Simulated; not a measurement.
Results of a calculation; reference values are marked as such.
All-electron atom: Rb III in [Ar] 3d10 4s2 4p5. Code: a radial shooting solver on a logarithmic mesh with Libxc functionals. Model: scalar-relativistic Kohn-Sham, PBE, spin-polarised, spherical densities, finite nucleus; open shells are filled with parallel spins first (spin-orbit coupling, left out, can overturn this in heavy ions); Fermi nuclear charge, rms radius 4.2036 fm.

Local quantities along the radius. ELF = 1/(1 + alpha^2) is the electron localisation function; alpha = (tau - tau_W)/tau_unif compares the Pauli kinetic energy density with that of the uniform gas (summed over spins). tau is taken from the large components.

```
   r/bohr * ELF (the largest magnitude, 1, reaches the edge; | marks zero)
 0.002295 |                                                      *
 0.002988 |                                                      *
 0.003891 |                                                      *
 0.005067 |                                                      *
 0.006598 |                                                      *
 0.008523 |                                                      *
   0.0111 |                                                      *
  0.01445 |                                                      *
  0.01882 |                                                     *
   0.0245 |                                                    *
   0.0319 |                                               *
  0.04154 |                                 *
   0.0541 |                  *
  0.07044 |                 *
  0.09172 |                              *
   0.1194 |                                         *
   0.1555 |                                        *
   0.2009 |                        *
   0.2616 |             *
   0.3406 |                             *
   0.4435 |                                         *
   0.5775 |                                       *
    0.752 |                     *
   0.9792 |          *
    1.275 |                                *
     1.66 |                                             *
    2.162 |                                        *
    2.815 |                    *
    3.666 |  *
    4.773 *
```

On this mesh the ELF has minima near r = 0.061, 0.26, 0.98 bohr, which separate the shells, and maxima near 0.14 (0.78), 0.51 (0.78), 1.7 (0.83).

Self-consistent cycle (total energy in hartree, residual of the potential): 1: -2974.799373, 7e+00; 2: -2978.622520, 4e+00; 3: -2979.990973, 5e-01; 4: -2980.002822, 3e-01; 5: -2980.009791, 9e-02; 6: -2980.010938, 1e-03; 7: -2980.010927, 1e-03; 8: -2980.010924, 2e-04; 9: -2980.010924, 8e-05; 10: -2980.010924, 3e-05; 11: -2980.010924, 3e-07; 12: -2980.010924, 2e-06; 13: -2980.010924, 2e-08; 14: -2980.010924, 5e-09.

The calculation behind this took 0.22 s on one thread of Arm Neoverse N1. The host was shared with other jobs, which can slow a run.
